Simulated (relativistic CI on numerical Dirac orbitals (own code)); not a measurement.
Computed by Dirac-Coulomb-Breit CI, separate exchange-only KLI orbitals for each configuration, QED by a radiative potential, unscaled Slater integrals (own radial code, finite nucleus).

Configurations in the expansion (outside the closed core 1s2): 2s2.2p3, 2s.2p4, 2p5, 2s2.2p2.3s, 2s2.2p2.3p, 2s2.2p2.3d, 2p4.3s, 2s.2p3.3s, 2p4.3p, 2s2.2p2.4s, 2s2.2p.3s2, 2s2.2p2.4p, 2p4.3d, 2s.2p3.3p, 2s2.2p2.4d, 2s2.2p2.4f, 2s2.2p.3s.3p, 2s.2p3.3d, 2s2.2p.3s.3d, 2s2.2p2.5s, 2s2.2p2.5p, 2s2.2p.3p2, 2s2.2p2.5d, 2s2.2p2.5f, 2s2.2p2.5g, 2s2.2p.3p.3d, 2s2.2p.3d2, 2s.2p2.3s2, 2s.2p3.4s, 2s.2p2.3s.3p, 2s.2p3.4p, 2s.2p3.4d, 2s.2p3.4f, 2s.2p2.3s.3d, 2s.2p2.3p2, 2s.2p2.3p.3d. Levels of other configurations are missing.

At this charge energies of transitions that change n are usually good to better than 1 %, and those within a shell (Δn = 0) to a few per cent.

Outline of the computed level scheme of Ts CXI. Lowest level of each configuration: 2s2.2p3 2P°_3/2 at 0.0 eV; 2s.2p4 4P_5/2 at 14956.6 eV; 2s2.2p2.3s 4P_1/2 at 20222.5 eV; 2s2.2p2.3p 2P°_1/2 at 20395.7 eV; 2s2.2p2.3d 2D_3/2 at 24783.6 eV; 2p5 2P°_3/2 at 30304.7 eV; 2s2.2p2.4s 4P_1/2 at 31652.8 eV; 2s2.2p2.4p 2P°_1/2 at 31720.5 eV; 2s2.2p2.4d 2D_3/2 at 33508.1 eV.

Some strong electric-dipole decays among the lowest 31 levels: 2s2.2p2.3d 2D_5/2 → 2s2.2p3 2P°_3/2 (9.9e+15 s⁻¹); 2s.2p4 2P_3/2 → 2s2.2p3 2P°_3/2 (3.3e+15 s⁻¹); 2s2.2p2.4d 2D_5/2 → 2s2.2p3 2P°_3/2 (3.3e+15 s⁻¹); 2p5 2P°_3/2 → 2s.2p4 2P_3/2 (3.3e+15 s⁻¹); 2s.2p4 2P_1/2 → 2s2.2p3 4S°_3/2 (2.8e+15 s⁻¹); 2s2.2p2.3s 4P_1/2 → 2s2.2p3 2P°_3/2 (2.8e+15 s⁻¹); 2s.2p4 2D_3/2 → 2s2.2p3 2D°_5/2 (2.7e+15 s⁻¹); 2s2.2p2.3s 2P_1/2 → 2s2.2p3 4S°_3/2 (2.3e+15 s⁻¹).

LS names give the leading component of a level, which can be under half, so a name can repeat, a term be missing and a line seem to break the LS rules.

The calculation behind this took 1.7 s of wall time on one thread (processor not recorded).
